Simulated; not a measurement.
System: BH, net charge 0, singlet state. 
Structure (B3LYP-D3(BJ)/def2-TZVP minimum search):
```
B
H 1 1.2331
```

Property: vertical ionisation energy (to the doublet state of charge +1; each state is the SCF solution reached for its spin; for the singlet the Hartree-Fock reference is unstable and T1 is 0.014), in eV. Cores are frozen in MP2, double hybrids, RPA and coupled cluster. Open shells: UHF or UKS. Spin-orbit coupling is left out. Non-relativistic. CBS marks a two-point X^-3 extrapolation of the correlation energy; Hartree-Fock from the larger set.

| level | program | vertical ionisation energy (eV) |
|---|---|---|
| HF/def2-TZVPPD | unnamed code | 8.43 |
| HF/def2-QZVPPD | unnamed code | 8.43 |
| MP2/aug-cc-pVQZ | unnamed code | 9.45 |
| SCS-MP2/def2-SVPD | unnamed code | 9.32 |

Q: Estimate the value at CCSD(T)/CBS(aug-cc-pVTZ,aug-cc-pVQZ) as computed with an electronic-structure code.

A: 9.79 eV
